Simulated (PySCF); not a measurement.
Isomers of C8H6F2O. Method: PySCF 2.14.0, PBE0-D3(BJ)/def2-SVP geometry optimisation, gas phase. One conformer each; no zero-point energy, no entropy. No frequencies were run at this level. Point groups hold within 0.08 Å.

Question: Rank from lowest to highest electronic energy at this level (kcal/mol).
A. `[F:1][c:2]1[cH:3][cH:4][c:5]2[c:6]([cH:7]1)[C@@H:8]([F:9])[O:10][CH2:11]2` with C5–C6–C8–F9 -108°, C6–C8–O10–C11 -16°, C8–O10–C11–C5 15°, C4–C5–C11–O10 174°
B. `[F:1][c:2]1[cH:3][cH:4][c:5]2[c:6]([c:7]1[F:8])[CH2:9][O:10][CH2:11]2` with C5–C6–C9–O10 -10°, C6–C9–O10–C11 16°, C9–O10–C11–C5 -17°, C4–C5–C11–O10 -171°
C. `[CH:1]#[C:2][C:3]1=[C:4]([F:5])[C:6](=[O:7])[CH2:8][CH2:9][C@H:10]1[F:11]` with C3–C4–C6–O7 178°, C4–C6–C8–C9 31°, C6–C8–C9–C10 -55°, C8–C9–C10–F11 -69°

Answer: A (0.0), B (11.9), C (57.4).

As drawn, the lowest has an aromatic ring, which the highest lacks; the highest has a C=O bond, a C≡C bond and a C=C bond outside aromatic rings, which the lowest lacks.

```json
{"SMILES": "Fc1ccc2c(c1)[C@@H](F)OC2", "E (Eh)": "-582.32249", "E rel (kcal/mol)": "0.0", "dipole (D)": "2.38", "point group": "C1", "A, B, C (MHz)": "2252, 819.5, 634.0"}
{"SMILES": "Fc1ccc2c(c1F)COC2", "E (Eh)": "-582.30346", "E rel (kcal/mol)": "11.9", "dipole (D)": "1.97", "point group": "C1", "A, B, C (MHz)": "2138, 915.0, 646.8"}
{"SMILES": "C#CC1=C(F)C(=O)CC[C@H]1F", "E (Eh)": "-582.23109", "E rel (kcal/mol)": "57.4", "dipole (D)": "3.42", "point group": "C1", "A, B, C (MHz)": "1461, 1087, 680.2"}
```

Run times: 3 timed runs behind this (PBE0-D3(BJ)/def2-SVP geometry optimisation; inputs of 17 atoms) needed 67 s to 5.7 min of wall time each, on one thread of AMD EPYC 9R45 or Intel Xeon Platinum 8488C (where recorded). Some hosts were shared with other jobs.
